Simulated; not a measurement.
Results of the Gaussian-basis code of the program.

A structure relaxed at PBE0-D4/def2-TZVP, charge 0, multiplicity 1:

```xyz
13

Si    1.643   -0.352   -0.287
C    -0.114    0.256   -0.473
Si   -1.328   -1.110   -0.099
Ga   -0.384    1.820    0.699
H     2.028   -1.249   -1.409
H     2.612    0.783   -0.260
H     1.787   -1.096    0.993
H    -0.264    0.586   -1.507
H    -1.050   -2.332   -0.904
H    -1.252   -1.475    1.342
H    -2.724   -0.678   -0.391
H    -0.796    3.189    0.055
H    -0.158    1.658    2.242
```

(1) Give its formula and SMILES.

(2) Point group (tolerance 0.08 Å, 0.16 Å for H)?

(3) Summarise the bond lengths by kind.

Answers

(1) CH9GaSi2, `[SiH3][CH]([SiH3])[GaH2]`.

(2) C1.

(3) 2 × C–Si 1.866 to 1.868 Å; 6 × H–Si 1.488 to 1.493 Å; 1 × C–Ga 1.973 Å; 1 × C–H 1.096 Å; 2 × Ga–H 1.568 Å.

Wall times of runs on this molecule (13 atoms): PBE0-D4/def2-TZVP relaxation, 2.4 min; PBE0-D4/def2-TZVP vibrational analysis, 3.9 min. They ran on 4 threads of Arm Neoverse V2. The hosts were shared, and the program was a development build.
